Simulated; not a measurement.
Results of a calculation; reference values are marked as such.
Fl, 114 electrons, occupied as [Rn] 5f14 6d10 7s2 7p2 (a chosen configuration; the ground configuration is not known).

Level of theory: Dirac Kohn-Sham, OLYP, spin-unpolarised, spherical densities, point nucleus; open shells are shared between the two j in proportion to 2j + 1 (a radial shooting solver on a logarithmic mesh with Libxc functionals).

Energy parts (hartree):
| part | energy |
|---|---|
| total | -49975.4125 |
| kinetic | 75281.2714 |
| electron-nucleus | -142154.5223 |
| Hartree | 17646.1143 |
| exchange-correlation | -748.2759 |

Orbitals (lengths in bohr, moments of r in powers of bohr; <r^-3> diverges for s and p1/2):
| orbital | occ. | eigenvalue (hartree) | <r^-3> |
|---|---|---|---|
| 1s1/2 | 2 | -7458.487 | - |
| 2s1/2 | 2 | -1530.611 | - |
| 2p1/2 | 2 | -1481.864 | - |
| 2p3/2 | 4 | -1037.081 | 79390 |
| 3s1/2 | 2 | -411.5494 | - |
| 3p1/2 | 2 | -390.3297 | - |
| 3p3/2 | 4 | -282.2998 | 21780 |
| 3d3/2 | 4 | -253.4524 | 3954 |
| 3d5/2 | 6 | -235.5967 | 2586 |
| 4s1/2 | 2 | -118.6461 | - |
| 4p1/2 | 2 | -108.7217 | - |
| 4p3/2 | 4 | -77.73873 | 6441 |
| 4d3/2 | 4 | -63.64851 | 1149 |
| 4d5/2 | 6 | -58.79326 | 722.9 |
| 4f5/2 | 6 | -40.31253 | 198.0 |
| 4f7/2 | 8 | -38.87434 | 178.6 |
| 5s1/2 | 2 | -31.40123 | - |
| 5p1/2 | 2 | -27.03150 | - |
| 5p3/2 | 4 | -18.03250 | 1864 |
| 5d3/2 | 4 | -12.06084 | 302.2 |
| 5d5/2 | 6 | -10.81562 | 186.0 |
| 5f5/2 | 6 | -3.72665 | 38.69 |
| 5f7/2 | 8 | -3.45484 | 34.29 |
| 6s1/2 | 2 | -6.00882 | - |
| 6p1/2 | 2 | -4.42016 | - |
| 6p3/2 | 4 | -2.46204 | 378.2 |
| 6d3/2 | 4 | -0.72040 | 40.61 |
| 6d5/2 | 6 | -0.56034 | 23.15 |
| 7s1/2 | 2 | -0.57073 | - |
| 7p1/2 | 0.666667 | -0.23759 | - |
| 7p3/2 | 1.33333 | -0.08116 | 21.75 |

The highest occupied level is 7p3/2 at -2.208 eV. Summed over all electrons, <r^2> = 96.40 bohr^2, which gives a Langevin (diamagnetic) susceptibility term of -76.4 x 10^-6 cm^3/mol. The density falls to 0.001 e/bohr^3 at r = 4.76 bohr.

Run time: the calculation behind this took 5.9 s of wall time on one thread (processor not recorded).
